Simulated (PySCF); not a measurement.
One of the candidates below gave these computed data.

All candidates are C6H8S.

| technique | computed result |
| --- | --- |
| NMR, other nuclei | isotropic shieldings of nuclei other than C and H, by class: 520 (1 S) ppm [GIAO PBE0/pcSseg-1] |
| UV, strongest line | among the 8 lowest singlet transitions: S4 at 6.09 eV (203 nm, f = 0.020) [TDDFT B3LYP/def2-SVPD] |
| Triplet | lowest triplet excitation (Tamm–Dancoff): 4.59 eV [TDA B3LYP/def2-SVPD] |
| Dipole | 1.56 D [B3LYP/def2-SVPD] |
| Rotational structure | rotational constants A, B, C: 5.426, 1.411, 1.177 GHz [GFN2-xTB] |
| Polarisability | 87.9 au [B3LYP/def2-SVPD] |
| 1H NMR | chemical shifts (computed TMS as zero) by class: 3.01 (1 H), 2.97 (1 H), 2.92 (1 H), 2.86 (1 H), 2.58 (1 H), 2.26 (1 H), 1.72 (1 H), 1.55 (1 H) ppm [GIAO PBE0/pcSseg-1] |
| 13C NMR | chemical shifts (computed TMS as zero) by class: 88.7 (1 C), 76.6 (1 C), 42.5 (1 C), 41.6 (1 C), 36.5 (1 C), 36.2 (1 C) ppm [GIAO PBE0/pcSseg-1] |

The electronic properties come from PySCF, for the isolated species, density fitting. Levels stand in brackets. Isolated species at its GFN2-xTB geometry (one conformer only). NMR values are class means; diastereotopic atoms form classes of their own.

Problem. Which candidate is it?
A. `C=CC#CCSC`
B. `CCc1ccsc1`
C. `CCc1cccs1`
D. `C#C[C@@H]1CCSC1`

Solution. D. It is `C#C[C@@H]1CCSC1`. Numbering: `[CH:1]#[C:2][C@@H:3]1[CH2:4][CH2:5][S:6][CH2:7]1`. Its formula, C6H8S, gives 3 degrees of unsaturation: 1 ring and 2 π bonds in the structure found. 6 carbons fall into 6 classes; from least to most shielded: alkyne carbon [C2] (88.7 ppm), terminal alkyne carbon [C1] (76.6 ppm), ring sp3 carbon bound to sulfur [C7] (42.5 ppm), ring CH2 carbon [C4] (41.6 ppm), propargylic carbon [C3] (36.5 ppm), ring sp3 carbon bound to sulfur [C5] (36.2 ppm). Hydrogen classes from least to most shielded: 1 H on an sp3 carbon bound to sulfur, C7 (3.01 ppm), 1 H on an sp3 carbon bound to sulfur, C5 (2.97 ppm), 1 H on an sp3 carbon bound to sulfur, C7 (2.92 ppm), 1 H on an sp3 carbon bound to sulfur, C5 (2.86 ppm), 1 H on a propargylic carbon, C3 (2.58 ppm), 1 H on a ring CH2 carbon, C4 (2.26 ppm), 1 H on a ring CH2 carbon, C4 (1.72 ppm), 1 H on a terminal alkyne carbon, C1 (1.55 ppm). The other shieldings belong to: 520 ppm, sulfide sulfur [S6]. The optimised geometry has point group C1 and is an asymmetric top.

The others, at the same levels:
- `C=CC#CCSC` fails: its computed 13C shifts are 135.9 (1 C), 125.5 (1 C), 97.2 (1 C), 90.3 (1 C), 27.8 (1 C), 19.4 (1 C) ppm, 1H shifts are 6.12 (1 H), 6.05 (1 H), 5.81 (1 H), 3.30 (2 H), 2.26 (3 H) ppm and rotational constant A is 4.761 GHz (against 5.426 GHz).
- `CCc1ccsc1` fails: its computed 13C shifts are 149.8 (1 C), 135.0 (1 C), 131.8 (1 C), 128.1 (1 C), 28.7 (1 C), 21.2 (1 C) ppm, 1H shifts are 7.17 (1 H), 7.09 (1 H), 6.82 (1 H), 2.75 (2 H), 1.24 (3 H) ppm and smallest rotational constant is 1.241 GHz (against 1.177 GHz).
- `CCc1cccs1` fails: its computed 13C shifts are 159.3 (1 C), 132.4 (1 C), 130.6 (1 C), 127.8 (1 C), 29.1 (1 C), 23.4 (1 C) ppm, 1H shifts are 7.05 (1 H), 6.98 (1 H), 6.91 (1 H), 2.89 (2 H), 1.30 (3 H) ppm and rotational constant A is 4.429 GHz (against 5.426 GHz).

Each candidate is one conformer, not necessarily the lowest. The conformers computed, where there is a choice (atom-mapped SMILES and torsion angles):
- `[CH2:1]=[CH:2][C:3]#[C:4][CH2:5][S:6][CH3:7]`: C4–C5–S6–C7 -63°
- `[CH3:1][CH2:2][c:3]1[cH:4][cH:5][s:6][cH:7]1`: C1–C2–C3–C4 76°
- `[CH3:1][CH2:2][c:3]1[cH:4][cH:5][cH:6][s:7]1`: C1–C2–C3–C4 107°

The conformers of `C#C[C@@H]1CCSC1` aren't listed.

Run times: 8 timed runs behind this (inputs of 15 atoms) needed 20 to 56 s of wall time each (median 33 s), on one thread (processor not recorded). Of these: PBE0/pcSseg-1 NMR shielding (4 runs), 20 to 37 s each; TDDFT B3LYP/def2-SVPD, 29 s; TDDFT PBE0/def2-SVPD, 48 s. Each time covers all that its run computed.
